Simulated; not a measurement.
Methyldiphenylsulfonium 2,4-difluorobenzenesulfonate, `C[S+](c1ccccc1)c1ccccc1.O=S(=O)([O-])c1ccc(F)cc1F`. Charge 0, multiplicity 3. Geometry PBE-D4/def2-SVP, that of the neutral singlet; atoms count from 1.

```xyz
42

C     0.227    1.395    0.770
S    -0.985    0.114    0.349
C    -2.495    0.939    0.960
C    -2.981    2.146    0.427
C    -4.133    2.718    0.981
C    -4.791    2.091    2.055
C    -4.300    0.886    2.576
C    -3.146    0.301    2.027
C    -1.262    0.284   -1.431
C    -2.507   -0.153   -1.916
C    -2.752   -0.096   -3.295
C    -1.763    0.383   -4.168
C    -0.522    0.796   -3.662
C    -0.251    0.744   -2.285
H    -0.174    2.385    0.491
H     1.184    1.147    0.246
H     0.360    1.306    1.864
H    -2.475    2.623   -0.425
H    -4.524    3.661    0.570
H    -5.696    2.547    2.484
H    -4.816    0.392    3.413
H    -2.753   -0.649    2.422
H    -3.282   -0.524   -1.230
H    -3.724   -0.435   -3.686
H    -1.957    0.422   -5.250
H     0.268    1.148   -4.342
H     0.751    1.008   -1.908
O     2.564    0.536   -0.881
S     2.321   -0.960   -0.874
O     2.645   -1.650   -2.145
O     0.958   -1.298   -0.294
C     3.486   -1.607    0.355
C     4.471   -2.521   -0.045
C     5.391   -3.043    0.875
C     5.304   -2.634    2.212
F     6.177   -3.122    3.112
C     4.330   -1.725    2.648
C     3.428   -1.225    1.705
F     2.492   -0.351    2.126
H     4.488   -2.808   -1.107
H     6.169   -3.759    0.576
H     4.276   -1.415    3.700
```

Single mean-field runs in def2-TZVP are fitted with def2-universal-jkfit. In the triplet geometry the species has come apart into loosely held pieces. At PBE0-D4/def2-TZVP a singlet of charge 0 lies 3.93 eV below the triplet at the same geometry.

**Question.** Estimate the Mulliken populations of the heavy atoms from the PBE0/def2-TZVP orbitals of the program.

**Answer.** 
```csv
atom,charge (e),spin (α − β)
C1,-0.38,0.04
S2,0.29,0.01
C3,0.13,0.54
C4,-0.22,0.67
C5,-0.15,-0.25
C6,-0.11,0.62
C7,-0.09,0.61
C8,-0.19,-0.21
C9,0.15,0.02
C10,-0.14,0.02
C11,-0.15,0.00
C12,-0.09,0.01
C13,-0.16,0.01
C14,-0.15,-0.01
O28,-0.55,0.01
S29,0.84,0.00
O30,-0.50,0.00
O31,-0.55,0.00
C32,0.02,0.00
C33,-0.15,0.00
C34,-0.21,0.00
C35,0.30,0.00
F36,-0.19,0.00
C37,-0.27,0.00
C38,0.22,0.00
F39,-0.19,0.00
```
Mulliken values depend strongly on the basis.

**Question.** Where does the spin sit?

**Answer.** Summed by element: C 2.08, S 0.00, H -0.09, O 0.01, F 0.00, of 2 unpaired in all. Largest on single atoms: C4 0.67, C6 0.62, C7 0.61.

**Question.** And the Mayer bond orders between heavy atoms (over 0.3)?

**Answer.** C1–S2 0.99 (1.81 Å); S2–C3 0.92 (1.83 Å); S2–C9 0.93 (1.81 Å); C3–C4 0.98 (1.41 Å); C3–C8 1.35 (1.40 Å); C4–C5 1.44 (1.40 Å); C5–C6 1.45 (1.41 Å); C6–C7 0.98 (1.40 Å); C7–C8 1.47 (1.41 Å); C9–C10 1.33 (1.41 Å); C9–C14 1.34 (1.40 Å); C10–C11 1.43 (1.40 Å); C11–C12 1.40 (1.40 Å); C12–C13 1.40 (1.40 Å); C13–C14 1.47 (1.40 Å); O28–S29 1.58 (1.52 Å); S29–O30 1.84 (1.48 Å); S29–O31 1.54 (1.52 Å); S29–C32 0.85 (1.81 Å); C32–C33 1.39 (1.40 Å); C32–C38 1.33 (1.40 Å); C33–C34 1.35 (1.40 Å); C34–C35 1.42 (1.40 Å); C35–F36 1.03 (1.35 Å); C35–C37 1.37 (1.40 Å); C37–C38 1.40 (1.40 Å); C38–F39 1.04 (1.35 Å).
